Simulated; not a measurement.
Molecular dynamics of TiS2

Input:

```yaml
crystal:
  lattice:
    - [6.82, 0.0, 0.0]
    - [-3.41, 5.906293, 0.0]
    - [0.0, 0.0, 13.9]
  atoms:
    - { symbol: Ti, position: [0.0, 0.0, 0.17625897] }
    - { symbol: S, position: [0.33333333, 0.16666667, 0.27581482] }
    - { symbol: S, position: [0.16666667, 0.33333334, 0.07670311] }
    - { symbol: Ti, position: [1.0e-08, 0.50000001, 0.17625897] }
    - { symbol: S, position: [0.33333334, 0.66666668, 0.27581482] }
    - { symbol: S, position: [0.16666668, 0.83333335, 0.07670311] }
    - { symbol: Ti, position: [0.49999999, 0.0, 0.17625897] }
    - { symbol: S, position: [0.83333332, 0.16666667, 0.27581482] }
    - { symbol: S, position: [0.66666666, 0.33333334, 0.07670311] }
    - { symbol: Ti, position: [0.5, 0.50000001, 0.17625897] }
    - { symbol: S, position: [0.83333333, 0.66666668, 0.27581482] }
    - { symbol: S, position: [0.66666667, 0.83333335, 0.07670311] }
basis:
  ecutwfc: 420.0
kpoints:
  mp_grid: { grid: [2, 2, 1] }
hamiltonian:
  xc: lda
scf:
  occupations: { method: fermi_dirac, width: 0.05 }
  lower_state_search: "off"
md:
  timestep: 2
  n_steps: 190
  ensemble: nve
  temperature: 1400.0
  initial_velocities: maxwell_boltzmann
  seed: 679951
```

Launched with:

```bash
$ dft run input.yaml --threads 1 --pin off --max-ram 3072MiB --backend cpu --events-out ev --progress --plain --runs-dir out
```

It starts from a relaxed structure.

Output, in part (step lines):

```
md step     0: t =     0.00 fs  T =  1400.0 K  F+E_penalty+E_count = -16772.53028567 eV  E_kin = 1.990604 eV  conserved = -16770.53968169 eV  (8 SCF iters)
md step     1: t =     2.00 fs  T =  1397.7 K  F+E_penalty+E_count = -16772.52698534 eV  E_kin = 1.987265 eV  conserved = -16770.53971998 eV  (9 SCF iters)
md step     2: t =     4.00 fs  T =  1389.8 K  F+E_penalty+E_count = -16772.51619927 eV  E_kin = 1.976083 eV  conserved = -16770.54011639 eV  (8 SCF iters)
md step     3: t =     6.00 fs  T =  1373.7 K  F+E_penalty+E_count = -16772.49385199 eV  E_kin = 1.953258 eV  conserved = -16770.54059390 eV  (8 SCF iters)
md step     4: t =     8.00 fs  T =  1345.9 K  F+E_penalty+E_count = -16772.45474945 eV  E_kin = 1.913703 eV  conserved = -16770.54104642 eV  (8 SCF iters)
md step     5: t =    10.00 fs  T =  1303.1 K  F+E_penalty+E_count = -16772.39416256 eV  E_kin = 1.852812 eV  conserved = -16770.54135053 eV  (5 SCF iters)
md step     6: t =    12.00 fs  T =  1243.3 K  F+E_penalty+E_count = -16772.30931406 eV  E_kin = 1.767862 eV  conserved = -16770.54145253 eV  (5 SCF iters)
md step     7: t =    14.00 fs  T =  1166.7 K  F+E_penalty+E_count = -16772.20023866 eV  E_kin = 1.658903 eV  conserved = -16770.54133564 eV  (6 SCF iters)
[... lines left out ...]
md step   190: t =   380.00 fs  T =   841.9 K  F+E_penalty+E_count = -16771.73698329 eV  E_kin = 1.197001 eV  conserved = -16770.53998229 eV  (10 SCF iters)
```

The steps, from the saved trajectory:

| time (fs) | T (K) | potential energy less start (eV) | conserved less start (meV/atom) |
| --- | --- | --- | --- |
| 0.0 | 1400 | 0.000 | 0.00 |
| 12.0 | 1243 | 0.221 | -0.15 |
| 24.0 | 683 | 1.021 | 0.11 |
| 36.0 | 607 | 1.127 | -0.05 |
| 48.0 | 608 | 1.125 | -0.07 |
| 60.0 | 434 | 1.374 | 0.07 |
| 72.0 | 557 | 1.199 | 0.02 |
| 84.0 | 826 | 0.815 | -0.06 |
| 96.0 | 857 | 0.771 | -0.10 |
| 108.0 | 654 | 1.062 | 0.08 |
| 120.0 | 768 | 0.898 | -0.06 |
| 132.0 | 777 | 0.885 | -0.03 |
| 144.0 | 665 | 1.045 | 0.07 |
| 156.0 | 755 | 0.916 | -0.02 |
| 168.0 | 809 | 0.840 | -0.01 |
| 180.0 | 934 | 0.663 | -0.01 |
| 192.0 | 1087 | 0.444 | -0.13 |
| 204.0 | 847 | 0.786 | 0.00 |
| 216.0 | 671 | 1.037 | 0.02 |
| 228.0 | 692 | 1.006 | -0.05 |
| 240.0 | 668 | 1.041 | 0.00 |
| 252.0 | 767 | 0.900 | -0.01 |
| 264.0 | 941 | 0.651 | -0.09 |
| 276.0 | 884 | 0.733 | -0.10 |
| 288.0 | 655 | 1.060 | 0.06 |
| 300.0 | 796 | 0.858 | -0.07 |
| 312.0 | 874 | 0.747 | -0.07 |
| 324.0 | 725 | 0.960 | 0.02 |
| 336.0 | 680 | 1.024 | 0.02 |
| 348.0 | 784 | 0.876 | -0.02 |
| 360.0 | 862 | 0.764 | -0.03 |
| 372.0 | 870 | 0.753 | -0.03 |

The run went to its last step. The conserved energy stayed within 0.15 meV per atom of its start (net change -0.025 meV per atom), so the integration is sound. The temperature averaged 0.57 of the 1400 K drawn at the start: a run that starts near a minimum puts about half its kinetic energy into the potential. A run of 0.38 ps of so small a system gives no equilibrium averages. Limits of this set-up: coarse k mesh, slab without dipole correction.

Mean squared displacements from the first frame to the last, about the centre of mass: Ti 0.06 Å², S 0.04 Å².

Last frame:

```xyz
12
Lattice="6.8200 0.0000 0.0000 -3.4100 5.9063 0.0000 0.0000 0.0000 13.9000" Properties=species:S:1:pos:R:3
Ti -0.142 -0.112 2.487
S 1.754 1.067 3.845
S -0.208 1.706 1.150
Ti -1.690 3.282 2.369
S 0.037 3.847 3.729
S -1.526 4.985 0.872
Ti 3.346 0.175 2.599
S 5.089 0.902 3.932
S 3.456 1.919 1.136
Ti 1.704 2.904 2.260
S 3.570 3.815 3.876
S 1.753 4.872 1.187
```

Time of the run: 17 min on 1 thread of Arm Neoverse V1, on a shared host, peak memory 0.7 GiB.
